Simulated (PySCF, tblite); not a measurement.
Parent: `[CH3:1][P:2]1(=[O:3])[CH2:4][CH2:5][O:6][CH2:7][CH2:8]1` with C1–P2–C4–C5 166°, P2–C4–C5–O6 -63°, C4–C5–O6–C7 70°, C5–O6–C7–C8 -70°, C5H11O2P.

The geometries are computed with GFN2-xTB (gas phase). One conformer each, not checked by frequencies here.

| coordinate of the parent | value |
| --- | --- |
| C1–P2 | 1.832 Å |
| P2=O3 | 1.468 Å |
| P2–C4 | 1.839 Å |
| C4–C5 | 1.529 Å |
| C5–O6 | 1.407 Å |
| O6–C7 | 1.407 Å |
| C7–C8 | 1.530 Å |
| P2–C8 | 1.839 Å |
| C1–P2–O3 | 114.2° |
| C1–P2–C4 | 107.1° |
| C1–P2–C8 | 107.0° |
| O3–P2–C4 | 113.6° |
| O3–P2–C8 | 113.7° |
| C4–P2–C8 | 100.0° |
| P2–C4–C5 | 105.7° |
| C4–C5–O6 | 112.8° |
| C5–O6–C7 | 113.6° |
| O6–C7–C8 | 112.8° |
| P2–C8–C7 | 105.8° |

Task: How does the shared frame change in `[O:1]=[P:2]1([CH2:3][PH2:4])[CH2:5][CH2:6][O:7][CH2:8][CH2:9]1` with O1–P2–C3–P4 53°, P2–C3–P4–H -41° and 52°, O1–P2–C5–C6 -67°, P2–C5–C6–O7 -63°, C5–C6–O7–C8 70°, C6–O7–C8–C9 -70°, C5H12O2P2? Atoms pair as C1 = C3, P2 = P2, O3 = O1, C4 = C5, C5 = C6, O6 = O7, C7 = C8, C8 = C9 (parent first).

Result: 
| parent | relative | value in the relative | change |
| --- | --- | --- | --- |
| C1–P2 | C3–P2 | 1.842 Å | +0.010 |
| P2=O3 | P2=O1 | 1.466 Å | -0.002 |
| P2–C4 | P2–C5 | 1.838 Å | -0.001 |
| C4–C5 | C5–C6 | 1.530 Å | +0.001 |
| C5–O6 | C6–O7 | 1.406 Å | -0.001 |
| O6–C7 | O7–C8 | 1.406 Å | -0.001 |
| C7–C8 | C8–C9 | 1.531 Å | +0.001 |
| P2–C8 | P2–C9 | 1.837 Å | -0.002 |
| C1–P2–O3 | C3–P2–O1 | 114.8° | +0.6 |
| C1–P2–C4 | C3–P2–C5 | 105.2° | -1.9 |
| C1–P2–C8 | C3–P2–C9 | 107.6° | +0.6 |
| O3–P2–C4 | O1–P2–C5 | 113.8° | +0.2 |
| O3–P2–C8 | O1–P2–C9 | 113.7° | 0.0 |
| C4–P2–C8 | C5–P2–C9 | 100.4° | +0.4 |
| P2–C4–C5 | P2–C5–C6 | 105.7° | 0.0 |
| C4–C5–O6 | C5–C6–O7 | 112.7° | -0.1 |
| C5–O6–C7 | C6–O7–C8 | 113.6° | 0.0 |
| O6–C7–C8 | O7–C8–C9 | 113.0° | +0.2 |
| P2–C8–C7 | P2–C9–C8 | 105.4° | -0.4 |

Of the parent's bonds, C1–P2 changes most (+0.010 Å). Bonds of the relative outside the shared frame: C3–P4 1.861 Å. Point group Cs → C1.

Task: How does the shared frame change in `[CH3:1][S:2][CH2:3][P:4]1(=[O:5])[CH2:6][CH2:7][O:8][CH2:9][CH2:10]1` with C1–S2–C3–P4 76°, S2–C3–P4–O5 -71°, C3–P4–C6–C7 166°, P4–C6–C7–O8 -63°, C6–C7–O8–C9 70°, C7–O8–C9–C10 -70°, C6H13O2PS? Atoms pair as C1 = C3, P2 = P4, O3 = O5, C4 = C6, C5 = C7, O6 = O8, C7 = C9, C8 = C10 (parent first).

Result: 
```json
{"parent": "C1–P2", "relative": "C3–P4", "value in the relative": "1.845 Å", "change": "+0.013"}
{"parent": "P2=O3", "relative": "P4=O5", "value in the relative": "1.469 Å", "change": "+0.001"}
{"parent": "P2–C4", "relative": "P4–C6", "value in the relative": "1.832 Å", "change": "-0.007"}
{"parent": "C4–C5", "relative": "C6–C7", "value in the relative": "1.530 Å", "change": "+0.001"}
{"parent": "C5–O6", "relative": "C7–O8", "value in the relative": "1.407 Å", "change": "0.000"}
{"parent": "O6–C7", "relative": "O8–C9", "value in the relative": "1.406 Å", "change": "-0.001"}
{"parent": "C7–C8", "relative": "C9–C10", "value in the relative": "1.531 Å", "change": "+0.001"}
{"parent": "P2–C8", "relative": "P4–C10", "value in the relative": "1.839 Å", "change": "0.000"}
{"parent": "C1–P2–O3", "relative": "C3–P4–O5", "value in the relative": "114.4°", "change": "+0.2"}
{"parent": "C1–P2–C4", "relative": "C3–P4–C6", "value in the relative": "106.1°", "change": "-1.0"}
{"parent": "C1–P2–C8", "relative": "C3–P4–C10", "value in the relative": "107.0°", "change": "0.0"}
{"parent": "O3–P2–C4", "relative": "O5–P4–C6", "value in the relative": "114.0°", "change": "+0.4"}
{"parent": "O3–P2–C8", "relative": "O5–P4–C10", "value in the relative": "113.4°", "change": "-0.3"}
{"parent": "C4–P2–C8", "relative": "C6–P4–C10", "value in the relative": "100.8°", "change": "+0.8"}
{"parent": "P2–C4–C5", "relative": "P4–C6–C7", "value in the relative": "105.5°", "change": "-0.2"}
{"parent": "C4–C5–O6", "relative": "C6–C7–O8", "value in the relative": "112.9°", "change": "+0.1"}
{"parent": "C5–O6–C7", "relative": "C7–O8–C9", "value in the relative": "113.7°", "change": "+0.1"}
{"parent": "O6–C7–C8", "relative": "O8–C9–C10", "value in the relative": "112.8°", "change": "0.0"}
{"parent": "P2–C8–C7", "relative": "P4–C10–C9", "value in the relative": "105.2°", "change": "-0.6"}
```

Of the parent's bonds, C1–P2 changes most (+0.013 Å). Bonds of the relative outside the shared frame: C1–S2 1.812, S2–C3 1.820 Å. Point group Cs → C1.

Task: How does the shared frame change in `[CH3:1][C:2]#[C:3][P:4]1(=[O:5])[CH2:6][CH2:7][O:8][CH2:9][CH2:10]1` with C3–P4–C6–C7 -63°, P4–C6–C7–O8 -58°, C6–C7–O8–C9 70°, C7–O8–C9–C10 -70°, C7H11O2P? Atoms pair as C1 = C3, P2 = P4, O3 = O5, C4 = C6, C5 = C7, O6 = O8, C7 = C9, C8 = C10 (parent first).

Result: 
| parent | relative | value in the relative | change |
| --- | --- | --- | --- |
| C1–P2 | C3–P4 | 1.771 Å | -0.061 |
| P2=O3 | P4=O5 | 1.466 Å | -0.002 |
| P2–C4 | P4–C6 | 1.835 Å | -0.004 |
| C4–C5 | C6–C7 | 1.527 Å | -0.002 |
| C5–O6 | C7–O8 | 1.407 Å | 0.000 |
| O6–C7 | O8–C9 | 1.407 Å | 0.000 |
| C7–C8 | C9–C10 | 1.527 Å | -0.003 |
| P2–C8 | P4–C10 | 1.835 Å | -0.004 |
| C1–P2–O3 | C3–P4–O5 | 115.1° | +0.9 |
| C1–P2–C4 | C3–P4–C6 | 104.1° | -3.0 |
| C1–P2–C8 | C3–P4–C10 | 104.1° | -2.9 |
| O3–P2–C4 | O5–P4–C6 | 115.4° | +1.8 |
| O3–P2–C8 | O5–P4–C10 | 115.4° | +1.7 |
| C4–P2–C8 | C6–P4–C10 | 101.1° | +1.1 |
| P2–C4–C5 | P4–C6–C7 | 110.3° | +4.6 |
| C4–C5–O6 | C6–C7–O8 | 113.1° | +0.3 |
| C5–O6–C7 | C7–O8–C9 | 113.8° | +0.2 |
| O6–C7–C8 | O8–C9–C10 | 113.1° | +0.3 |
| P2–C8–C7 | P4–C10–C9 | 110.3° | +4.5 |

Of the parent's bonds, C1–P2 changes most (-0.061 Å). Bonds of the relative outside the shared frame: C1–C2 1.442, C2≡C3 1.205 Å.
